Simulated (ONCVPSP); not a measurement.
# u(r) = r·R(r): atom against pseudo-atom (thorium (Th))

Columns: radius, all-electron u(r) and pseudo u(r) of the 6p shell (level -23.69 eV) of thorium in the configuration [Xe] 4f14 5d10 6s2 6p6 6d2 7s1.75 7p0.25; PBEsol, scalar-relativistic, ONCV scheme, ONCVPSP 4.0.1.

```
r (bohr)  all-electron  pseudo
   0.210        0.1715  0.0347
   0.420       -0.0581  0.1321
   0.630       -0.4665  0.2742
   0.840       -0.1901  0.4354
   1.050        0.2761  0.5882
   1.260        0.6326  0.7093
   1.470        0.8201  0.7836
   1.680        0.8705  0.8059
   1.890        0.8330  0.7805
   2.100        0.7487  0.7179
   2.310        0.6460  0.6324
   2.520        0.5419  0.5377
   2.730        0.4458  0.4451
   2.940        0.3614  0.3615
   3.150        0.2900  0.2901
   3.360        0.2308  0.2308
   3.570        0.1825  0.1825
   3.780        0.1436  0.1436
   3.990        0.1125  0.1125
   4.200        0.0878  0.0878
   4.410        0.0683  0.0683
   4.620        0.0530  0.0530
   4.830        0.0411  0.0411
   5.040        0.0317  0.0317
   5.250        0.0245  0.0245
   5.460        0.0188  0.0188
```

How many radial nodes do the two functions have?

The all-electron 6p function has n − l − 1 = 4 (the table is too coarse to show those close to the nucleus); the pseudo-wave has 0, since the states of the same l below it are removed with the core.

At about which radius was the pseudo-wave matched?

3.70 bohr. The columns agree to 0.0005 from 2.94 bohr on; several derivatives are matched, so the curves merge somewhat inside the radius.

Where does each function peak?

Outermost all-electron maximum near 1.68 bohr, pseudo maximum near 1.68 bohr (to the table’s step).

Is the pseudo-wave norm-conserving?

Yes: the ONCV scheme keeps the norm inside the radius equal to the all-electron one, which fixes the energy derivative of the logarithmic derivative at the level.

Run time: the ONCVPSP run behind this needed 10 s (wall time) on one thread (processor not recorded).
